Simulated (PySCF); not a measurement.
Level of theory: PBE-D3(BJ)/def2-TZVP // ωB97X-D3(BJ)/def2-TZVP (PySCF). Isolated molecules, 0 K electronic values unless said otherwise. Excitations are Tamm–Dancoff values on a coarser integration grid. The basis has no diffuse functions, so Rydberg states are missing or too high.

Reference species (SMILES): `BrC(Br)(Br)Br` (neutral, multiplicity 1).

- S1 oscillator strength = 0.000
- LUMO = -3.32 eV
- S1 excitation (TDA) = 3.73 eV
- HOMO = -6.93 eV

Changed species: `BrCBr` (2 of 4 Br replaced by H; the reference has 0 of 4 Br replaced by H).

**Question.** Give the shifts of the S1 oscillator strength, LUMO, S1 excitation (TDA) and HOMO.

**Answer.** the S1 oscillator strength is nearly the same; the LUMO rises by 1.44 eV, to -1.88 eV; the S1 excitation (TDA) goes up by 1.52 eV, to 5.25 eV; the HOMO increases by 0.06 eV, to -6.87 eV.
